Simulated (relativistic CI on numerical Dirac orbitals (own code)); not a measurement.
**What each ingredient does to the levels of Mc41+**

Base calculation: Dirac-Coulomb-Breit CI, separate exchange-only KLI orbitals for each configuration, QED by a radiative potential, unscaled Slater integrals.

Configuration list (outside the closed core [Kr] 4d10 4f14): 5s2 5p6 5d6, 5s2 5p6 5d5 5f, 5s2 5p5 5d7, 5s2 5p4 5d8, 5s2 5p6 5d5 5g, 5s2 5p6 5d5 6s, 5s 5p6 5d7, 5s2 5p6 5d4 5f 6s, 5s2 5p6 5d5 6p, 5s2 5p6 5d4 6s2, 5p6 5d8, 5s2 5p6 5d5 6d, 5s2 5p6 5d5 7s, 5s 5p6 5d5 6s2, 5s 5p6 5d6 6s, 5p6 5d7 6s. Levels of other configurations are missing.

Variants: (1) QED terms removed. Shifts of the energy above 5s2 5p6 5d6 3F_4, in cm⁻¹, for the lowest level and the first level of each name with at least 55 % of one term (blank where a level changes its place among those of its configuration and J or its character, or is not in the variant):

```csv
Level,Base,Δ(1)
5s2 5p6 5d6 3F_4,0,0
5s2 5p6 5d6 3P_0,72745,+6
5s2 5p6 5d6 3G_5,376325,-628
5s2 5p6 5d6 3H_6,379793,-629
5s2 5p6 5d6 3P_1,433022,-620
5s2 5p6 5d6 3F_3,439493,-616
5s2 5p6 5d6 5D_2,709956,-1254
5s2 5p6 5d6 5D_0,715701,-1252
5s2 5p6 5d6 3H_5,744678,-1255
5s2 5p6 5d6 1I_6,757476,-1254
5s2 5p6 5d6 1S_0,912312,-1226
5s2 5p5 5d7 5G°_6,1772762,+3474
```

At this charge energies of transitions that change n are usually good to better than 1 %, and those within a shell (Δn = 0) to a few per cent.

Ionisation energy from the two ground configurations alone: base 1542.33 eV.

LS names give the leading component of a level, which can be under half, so a name can repeat, a term be missing and a line seem to break the LS rules.

Of two timed runs behind this, the shorter took 1.5 s of wall time and the longer 1.8 s, on one thread (processor not recorded).
